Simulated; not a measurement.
```yaml
crystal:
  periodic: [false, false, false]
  atoms:
    - {symbol: B, position_ang: [-2.133227, 2.403999, 3.097111]}
    - {symbol: C, position_ang: [-1.274495, 4.008318, 0.203830]}
    - {symbol: S, position_ang: [1.923519, 1.679781, 1.196372]}
    - {symbol: Si, position_ang: [0.527970, -2.529053, -0.634042]}
    - {symbol: N, position_ang: [2.993405, -4.092031, -2.988050]}
    - {symbol: H, position_ang: [-1.798700, 3.581585, 5.424580]}
    - {symbol: H, position_ang: [-3.568233, 0.186192, 2.928917]}
    - {symbol: H, position_ang: [-2.175262, 3.363405, -1.914206]}
    - {symbol: H, position_ang: [-0.539884, 6.283101, 0.242601]}
    - {symbol: H, position_ang: [-2.235579, -1.835289, -2.210081]}
    - {symbol: H, position_ang: [0.188770, -4.587682, 1.859991]}
    - {symbol: H, position_ang: [3.491159, -3.182644, -4.945281]}
    - {symbol: H, position_ang: [4.645437, -5.356027, -2.229398]}
basis:
  gaussian: {orbitals: cc-pVTZ}
hamiltonian: {xc: {name: HF}, pseudopotentials: {relativity: none}}
correlation: {method: rpa}
scf: {lower_state_search: off}
```

```sh
$ dft run in.yaml --threads 4 --pin off --events-out ev --progress --plain --max-ram 10444MiB
```

It prints (some lines left out):

```
Functional definition: HF
1468 factors; integrals over basis functions are off by at most 1.3e-3 eV
mean field evaluation 1: about -21905.2480 eV, gradient 6.2e1 eV
mean field evaluation 2: about -21905.3344 eV, gradient 6.2e1 eV
mean field evaluation 4: about -21901.8538 eV, gradient 5.3e1 eV
mean field evaluation 8: about -21931.6030 eV, gradient 1.2e1 eV
mean field evaluation 16: about -21933.9932 eV, gradient 4.8e-1 eV
mean field evaluation 32: about -21934.0808 eV, gradient 2.8e-6 eV
mean field -21934.08082517 eV, -806.0626028711 hartree, gradient 2.8e-6 eV, S^2 0.000000; 0 other end points of the search recorded, 0 dependent functions left out
13 core orbitals not correlated: weight in the atoms' cores, before any rotation towards them, 1.000 or more for the frozen orbitals, at most 0.000 for the correlated occupied ones
reference -21934.08082517 eV, -806.0626028711 hartree; 15, 15 occupied and 242, 242 virtual orbitals, 1468 factors
Total energy: -21963.91916148 eV, -807.1591415052 hartree
Checks for a lower state left out: stability, starts, cluster_reference, orbital_swaps, neighbouring_geometries, increment
```

Question: Something in this input is off. What?

Answer: The geometry is stretched to more than twice its size. The run converged. The result belongs to that input, not to the molecule as meant.
